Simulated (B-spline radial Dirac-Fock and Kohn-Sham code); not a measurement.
**Kohn-Sham estimates against Dirac-Fock for the levels of Bk⁵⁺**

System: the Bk⁵⁺ ion, configuration [Rn] 5f6.

The density-functional columns are spherical, spin-unpolarised Dirac-Kohn-Sham results without Breit or QED terms: −ε is minus the orbital energy of the initial state and ΔSCF the difference of two total energies. The reference in the last column comes from multi-electron Dirac-Fock with separately optimised hole states, Breit and Lamb-shift corrections added in first order. All numbers are from a radial B-spline solver, in eV; a selection of levels is shown. For the 1s level of heavy atoms much of the gap between ΔSCF and the reference is the Breit and QED part, -888.3 eV here; for other levels the error of the functional can be larger.

```tsv
level	PBE −ε	PBE ΔSCF	LDA −ε	LDA ΔSCF	Dirac-Fock
K	131763.6	132611.6	131669.1	132513.4	131623.1
L1	25169.7	25334.7	25153.8	25319.2	25341.2
L2	24349.9	24568.2	24341.7	24560.1	24445.1
L3	19354.0	19517.2	19351.0	19514.4	19509.3
M1	6509.3	6560.5	6505.1	6556.4	6629.8
M2	6127.8	6183.7	6125.9	6181.9	6223.3
M3	4960.8	5007.8	4960.3	5007.4	5060.9
M4	4355.6	4412.4	4355.8	4412.7	4430.9
M5	4126.3	4180.2	4126.6	4180.6	4205.2
N1	1756.8	1780.4	1754.8	1778.5	1830.6
N2	1580.5	1604.4	1579.6	1603.5	1643.8
N3	1268.1	1289.5	1267.3	1288.7	1329.9
N4	987.8	1009.6	987.8	1009.5	1034.8
N5	931.5	952.6	931.4	952.5	978.2
N6	562.5	584.7	563.0	585.2	587.9
N7	547.1	569.1	547.6	569.6	573.0
O1	448.5	461.4	448.7	461.6	479.5
O2	376.9	389.5	377.4	390.0	401.9
O3	297.9	309.6	297.9	309.5	323.7
O4	192.4	203.4	192.6	203.6	206.8
O5	180.5	191.2	180.6	191.4	194.9
O6,7	64.19	73.15	64.45	73.42	70.61
P1	112.9	120.8	113.2	121.2	123.6
P2	90.28	97.80	90.68	98.23	96.64
P3	75.33	82.14	75.63	82.46	81.02
```

Question: Order the estimates of the K (1s) level by their distance from the Dirac-Fock value, nearest first.
A. PBE −ε
B. PBE ΔSCF
C. LDA −ε
D. LDA ΔSCF

Answer: C (46.0 eV), A (140.5 eV), D (890.4 eV), B (988.5 eV).

An eigenvalue near the reference for a deep level is a cancellation of errors: it lacks relaxation, carries self-interaction and omits Breit and QED terms.

Values without a named source are computed, but for edge energies of neutral atoms, which are taken from tables.
